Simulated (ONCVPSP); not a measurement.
**Logarithmic derivatives: indium, ONCV**

In (Z = 49), optimised norm-conserving Vanderbilt (ONCV), made with ONCVPSP 4.0.1 (PW91, scalar-relativistic). Core [Ar] 3d10 4s2, reference 4p6 4d10 5s2 5p0.5 (charge +0.5). Waves: 5s: rc 1.80 bohr, ncon 4, nbas 7, qcut 3.6 1/bohr, 2 projectors, debl 3.5 Ha; 4p+5p: rc 1.50 bohr, ncon 4, nbas 7, qcut 10.1 1/bohr, 2 projectors; 4d: rc 1.35 bohr, ncon 4, nbas 8, qcut 11.7 1/bohr, 2 projectors, debl 2.2 Ha; f scattering state at 0.04 Ha: rc 1.35 bohr, ncon 5, nbas 9, qcut 8.5 1/bohr, 1 projector. Local part: polynomial inside 1.25 bohr (lpopt 5, dvloc0 3 Ha). Core correction: polynomial model core, fcfact 0.55.

The phase is arctan(r·R′/R) of the radial function R(r), unwrapped; energies in Ha, scanned from -5 to 5 Ha. A pole is an energy at which the radial function vanishes at the test radius. The pseudo phase is shifted by a multiple of π to meet the all-electron one at the reference energy, and phase errors are pseudo minus all-electron; the curves can meet again beyond the range given. Levels narrower than the energy grid can be missing from the lists of poles.

| channel | radius (bohr) | reference energy (Ha) | poles, all-electron | poles, pseudo | unbroken range about the reference energy with phases within 0.05 rad | phase error 1 Ha above the reference energy (rad) |
| --- | --- | --- | --- | --- | --- | --- |
| s | 1.83 | -0.42 | -4.46, 3.12 | 0.02, 3.12 | -3.7 to 0.0 | -3.131 |
| p | 1.52 | -0.20 | -2.48 | -2.48 | the whole range | -0.000 |
| d | 1.37 | -0.81 | 0.81 | 0.81 | the whole range | -0.000 |
| f | 1.37 | 0.04 | 3.72 | 4.15 | below 3.8 | +0.013 |

Note: no bound ghost flagged; GHOST(+) flagged for s at 1.07 eV.

Phases in the p channel:

```json
{"E (Ha)": "-4.96", "all-electron": "1.145", "pseudo": "1.145"}
{"E (Ha)": "-4.72", "all-electron": "1.097", "pseudo": "1.097"}
{"E (Ha)": "-4.48", "all-electron": "1.027", "pseudo": "1.027"}
{"E (Ha)": "-4.24", "all-electron": "0.917", "pseudo": "0.917"}
{"E (Ha)": "-4.00", "all-electron": "0.723", "pseudo": "0.723"}
{"E (Ha)": "-3.76", "all-electron": "0.329", "pseudo": "0.329"}
{"E (Ha)": "-3.52", "all-electron": "-0.379", "pseudo": "-0.379"}
{"E (Ha)": "-3.28", "all-electron": "-0.987", "pseudo": "-0.987"}
{"E (Ha)": "-3.04", "all-electron": "-1.292", "pseudo": "-1.292"}
{"E (Ha)": "-2.80", "all-electron": "-1.450", "pseudo": "-1.451"}
{"E (Ha)": "-2.56", "all-electron": "-1.547", "pseudo": "-1.547"}
{"E (Ha)": "-2.32", "all-electron": "-1.614", "pseudo": "-1.614"}
{"E (Ha)": "-2.08", "all-electron": "-1.665", "pseudo": "-1.665"}
{"E (Ha)": "-1.84", "all-electron": "-1.708", "pseudo": "-1.708"}
{"E (Ha)": "-1.60", "all-electron": "-1.745", "pseudo": "-1.746"}
{"E (Ha)": "-1.36", "all-electron": "-1.781", "pseudo": "-1.781"}
{"E (Ha)": "-1.12", "all-electron": "-1.815", "pseudo": "-1.815"}
{"E (Ha)": "-0.88", "all-electron": "-1.851", "pseudo": "-1.851"}
{"E (Ha)": "-0.64", "all-electron": "-1.889", "pseudo": "-1.889"}
{"E (Ha)": "-0.40", "all-electron": "-1.932", "pseudo": "-1.932"}
{"E (Ha)": "-0.16", "all-electron": "-1.980", "pseudo": "-1.980"}
{"E (Ha)": "0.08", "all-electron": "-2.038", "pseudo": "-2.038"}
{"E (Ha)": "0.32", "all-electron": "-2.108", "pseudo": "-2.108"}
{"E (Ha)": "0.56", "all-electron": "-2.196", "pseudo": "-2.196"}
{"E (Ha)": "0.80", "all-electron": "-2.309", "pseudo": "-2.310"}
{"E (Ha)": "1.04", "all-electron": "-2.459", "pseudo": "-2.460"}
{"E (Ha)": "1.28", "all-electron": "-2.658", "pseudo": "-2.658"}
{"E (Ha)": "1.52", "all-electron": "-2.910", "pseudo": "-2.911"}
{"E (Ha)": "1.76", "all-electron": "-3.202", "pseudo": "-3.204"}
{"E (Ha)": "2.00", "all-electron": "-3.492", "pseudo": "-3.494"}
{"E (Ha)": "2.24", "all-electron": "-3.739", "pseudo": "-3.741"}
{"E (Ha)": "2.48", "all-electron": "-3.931", "pseudo": "-3.934"}
{"E (Ha)": "2.72", "all-electron": "-4.076", "pseudo": "-4.078"}
{"E (Ha)": "2.96", "all-electron": "-4.185", "pseudo": "-4.187"}
{"E (Ha)": "3.20", "all-electron": "-4.268", "pseudo": "-4.270"}
{"E (Ha)": "3.44", "all-electron": "-4.334", "pseudo": "-4.336"}
{"E (Ha)": "3.68", "all-electron": "-4.386", "pseudo": "-4.388"}
{"E (Ha)": "3.92", "all-electron": "-4.429", "pseudo": "-4.431"}
{"E (Ha)": "4.16", "all-electron": "-4.465", "pseudo": "-4.467"}
{"E (Ha)": "4.40", "all-electron": "-4.495", "pseudo": "-4.497"}
{"E (Ha)": "4.64", "all-electron": "-4.521", "pseudo": "-4.524"}
{"E (Ha)": "4.88", "all-electron": "-4.544", "pseudo": "-4.547"}
```

The ONCVPSP run behind this took 5 s (wall time) on one thread (processor not recorded).
